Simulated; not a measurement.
`CB(C)[SiH2]N` + PH₃ → `N[SiH2]P` + `CBC`  (cleavage of the Si–B bond)

Calculated with an electronic-structure code (gas phase, PBE0-D4/def2-TZVP geometries, no zero-point term in ΔE). CCSD(T)/CBS adds triple-zeta CCSD(T) − MP2 to the extrapolated MP2 energy (def2 sets, frozen cores). This one scheme is used for every species. Functionals use def2-TZVPP. One conformer a species, not always the lowest.

```csv
level,ΔE (kJ/mol)
revPBE-D4,-42.5
r2SCAN-D4,-46.4
B97M-V,-46.2
BHLYP-D4,-47.1
B2PLYP,-47.6
MP2/def2-SVP,-40.4
HF/def2-TZVPP,-51.5
CCSD/def2-TZVPP,-43.1
```

Q: What does CCSD(T)/CBS give? (An estimate is asked.)

A: The calculation gave: -46.2 kJ/mol. The listed levels differ from it by 3.7, -0.2, 0.0, -0.9, -1.4, 5.8, -5.3, 3.1 kJ/mol.

Q: What do rigid-rotor, harmonic-oscillator terms from PBE0-D4/def2-TZVP frequencies (298.15 K, 1 bar) make of the CCSD(T)/CBS value? (Best estimate.)

A: the program gave: ΔZPE = +4.7 kJ/mol, ΔH = -43.7 kJ/mol, ΔS = 2 J/(mol·K), ΔG = -44.2 kJ/mol. Modes under 50 cm⁻¹ make the entropy rough.

Largest T1 diagnostic among the species: 0.013.

Leaving LDA and LC-ωPBE aside and taking each functional with its dispersion term where it has one, the values, not all of them listed here, spread over 7.0 kJ/mol, from PBE-QIDH to BLYP-D4. LDA lies +3.3 kJ/mol from PBE without D4. At CCSD(T), def2-SVP lies +12.0 kJ/mol from the extrapolated value and def2-TZVPP +3.7 kJ/mol.

CCSD(T)/CBS has its own doubt, a few kJ/mol and more with outer-core shells, so smaller differences from it don't rank the levels.

Wall-clock times of runs on species here (4 to 15 atoms): CCSD(T)/def2-SVP single point (4 runs), 0.2 to 7.5 s each; LC-wPBE/def2-TZVPP single point (2 runs), 2.4 to 3.2 s each; r2SCAN-D4/def2-TZVPP single point (4 runs), 1.6 to 4.5 s each; PBE0-D4/def2-TZVP vibrational analysis (4 runs), 8.5 s to 3.1 min each. They ran on 2 to 4 threads of Arm Neoverse V2 (where recorded). Some hosts were shared, and the program was a development build.
